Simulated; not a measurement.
# Nudged elastic band run: Si16H6O

Input file:

```yaml
crystal:
  lattice:
    - [7.67918, 0.0, 0.0]
    - [3.83959, 6.650365, 0.0]
    - [0.0, 0.0, 17.418765]
  atoms:
    - { symbol: H, position: [0.1666667, 0.1666667, 0.0574094] }
    - { symbol: H, position: [0.6666667, 0.1666667, 0.0574094] }
    - { symbol: H, position: [0.1666667, 0.6666667, 0.0574094] }
    - { symbol: H, position: [0.6666667, 0.6666667, 0.0574094] }
    - { symbol: Si, position: [0.1666667, 0.1666667, 0.1435234] }
    - { symbol: Si, position: [0.6666667, 0.1666667, 0.1435234] }
    - { symbol: Si, position: [0.1666667, 0.6666667, 0.1435234] }
    - { symbol: Si, position: [0.6666667, 0.6666667, 0.1435234] }
    - { symbol: Si, position: [-0.159846, 0.33974145, 0.19200145] }
    - { symbol: Si, position: [0.3334029, 0.33090195, 0.18581806] }
    - { symbol: Si, position: [-0.16807784, 0.8330913, 0.18191258] }
    - { symbol: Si, position: [0.33081025, 0.83330673, 0.1927871] }
    - { symbol: Si, position: [-0.23609621, 0.27556912, 0.34908283] }
    - { symbol: Si, position: [0.29519508, 0.3101364, 0.317562] }
    - { symbol: Si, position: [-0.19100483, 0.79237503, 0.31103974] }
    - { symbol: Si, position: [0.29019564, 0.79621019, 0.33035611] }
    - { symbol: Si, position: [-0.03807727, -0.05971669, 0.38716934] }
    - { symbol: Si, position: [0.46897804, -0.03495996, 0.34781763] }
    - { symbol: Si, position: [-0.06013568, 0.43708555, 0.31592289] }
    - { symbol: Si, position: [0.43418955, 0.47622632, 0.39140211] }
    - { symbol: O, position: [0.53657924, 0.971239, 0.45717242] }
    - { symbol: H, position: [0.5544239, 0.85058127, 0.48332473] }
    - { symbol: H, position: [0.67147438, 0.96483657, 0.45863401] }
basis:
  ecutwfc: 420.0
kpoints:
  mp_grid: { grid: [2, 2, 1] }
hamiltonian:
  xc: pbe
  dispersion: d3bj
  pseudopotentials: { kind: paw, paw: { folder: soft_1 } }
scf:
  occupations: { method: gaussian, width: 0.05 }
  lower_state_search: "off"
neb:
  images: 5
  f_tol: 0.05
  initial_path: idpp
  max_iterations: 17
  optimiser: fire
  spring: 10.0
  constraints: [{ sites: [0, 1, 2, 3, 4, 5, 6, 7] }]
  final_atoms:
    - { symbol: H, position: [0.16666666, 0.16666666, 0.05740935] }
    - { symbol: H, position: [0.66666664, 0.16666666, 0.05740935] }
    - { symbol: H, position: [0.16666666, 0.66666663, 0.05740935] }
    - { symbol: H, position: [0.66666664, 0.66666663, 0.05740935] }
    - { symbol: Si, position: [0.16666666, 0.16666666, 0.14352338] }
    - { symbol: Si, position: [0.66666664, 0.16666666, 0.14352338] }
    - { symbol: Si, position: [0.16666666, 0.66666663, 0.14352338] }
    - { symbol: Si, position: [0.66666664, 0.66666663, 0.14352338] }
    - { symbol: Si, position: [-0.16590109, 0.33235329, 0.18877164] }
    - { symbol: Si, position: [0.33297847, 0.3335057, 0.18478031] }
    - { symbol: Si, position: [-0.16806951, 0.83362113, 0.1868761] }
    - { symbol: Si, position: [0.33444995, 0.83393358, 0.18816256] }
    - { symbol: Si, position: [-0.1559131, 0.30834974, 0.32372586] }
    - { symbol: Si, position: [0.33232725, 0.32895325, 0.31917774] }
    - { symbol: Si, position: [-0.1470371, 0.82610154, 0.32303138] }
    - { symbol: Si, position: [0.31636004, 0.82487315, 0.32529074] }
    - { symbol: Si, position: [-0.00011863, -0.00663485, 0.38814082] }
    - { symbol: Si, position: [0.507025, -0.01963155, 0.33222927] }
    - { symbol: Si, position: [-0.00167787, 0.48932761, 0.36509669] }
    - { symbol: Si, position: [0.50820042, 0.48616515, 0.36428241] }
    - { symbol: O, position: [0.99748742, 0.49115891, 0.46152371] }
    - { symbol: H, position: [0.49660325, 0.48708105, 0.45039768] }
    - { symbol: H, position: [1.02977873, 0.58706403, 0.48442754] }
  order_check: false
```

Run as:

```bash
$ dft run input.yaml --threads 1 --pin off --max-ram 3072MiB --backend cpu --events-out ev --progress --plain --runs-dir out
```

Output, in part (warnings, iteration lines):

```
NEB end point (image 0): max|allowed force component| = 2.834e-2 eV/Å (the criterion of neb.relax_end_points is 1.000e-2)
WARN: dispersion: an atom stands within reach of a switch of its C6 between two reference coordination numbers of its element: through that C6 alone, e_disp changes by 0.025 eV or more while the distances to its neighbours run over a stretch of 0.05 Å that contains this geometry (sites counted from …
NEB iter   1: max|band force component| = 3.866e0 eV/Å  barrier→ = 4.7455 eV  barrier← = 6.4241 eV  Δτ_max = 0.0678 Å  (83 SCF iters)
NEB iter   2: max|band force component| = 3.466e0 eV/Å  barrier→ = 4.4752 eV  barrier← = 6.1539 eV  Δτ_max = 0.1214 Å  (46 SCF iters)
NEB iter   3: max|band force component| = 2.817e0 eV/Å  barrier→ = 4.1992 eV  barrier← = 5.8778 eV  Δτ_max = 0.1473 Å  (47 SCF iters)
NEB iter   4: max|band force component| = 9.560e0 eV/Å  barrier→ = 3.7268 eV  barrier← = 5.4054 eV  Δτ_max = 0.0429 Å  (44 SCF iters)
NEB iter   5: max|band force component| = 4.610e0 eV/Å  barrier→ = 3.6745 eV  barrier← = 5.3532 eV  Δτ_max = 0.0648 Å  (33 SCF iters)
NEB iter   6: max|band force component| = 2.110e0 eV/Å  barrier→ = 3.5795 eV  barrier← = 5.2581 eV  Δτ_max = 0.0598 Å  (37 SCF iters)
NEB iter   7: max|band force component| = 2.834e0 eV/Å  barrier→ = 3.4668 eV  barrier← = 5.1455 eV  Δτ_max = 0.0134 Å  (39 SCF iters)
NEB iter   8: max|band force component| = 2.074e0 eV/Å  barrier→ = 3.4315 eV  barrier← = 5.1102 eV  Δτ_max = 0.0236 Å  (31 SCF iters)
[... lines left out ...]
NEB iter  17: max|band force component| = 1.208e0 eV/Å  barrier→ = 2.4559 eV  barrier← = 4.1345 eV  Δτ_max = 0.0633 Å  (38 SCF iters)
Error: NEB band did not converge after 17 iterations: max|band force component| = 1.21e0 eV/Å (threshold 5.0e-2); raise `neb.max_iterations` in a new run, which can start from the last band evaluated (`neb.initial_path`, with `crystal.atoms` and `neb.final_atoms` set to its first and last images), …
```

The run ended unconverged. The band didn't meet its force threshold, so its energies are provisional: the largest band force was still 1.21 eV/Å, and over the last iterations the top moved between 2.46 and 2.84 eV. Limits of this set-up: thin slab, slab without dipole correction.

Final band (atoms are numbered from 1 in the order of the input):

```csv
image,path coordinate (Å),energy (eV),Si9–Si19 (Å),Si18–O21 (Å),O21–H22 (Å)
0,0.00,0.00,2.53,1.98,0.98
1,1.09,0.23,2.70,2.24,0.97
2,2.16,2.46,2.93,2.22,1.52
3,3.21,2.27,3.15,2.67,2.33
4,4.26,0.32,3.56,3.28,2.80
5,5.32,-1.38,3.72,3.89,3.31
6,6.36,-1.68,3.74,4.38,3.82
```

Run time: 16 min on 1 thread of Arm Neoverse V2, with other jobs on the host, peak memory 1.4 GiB.
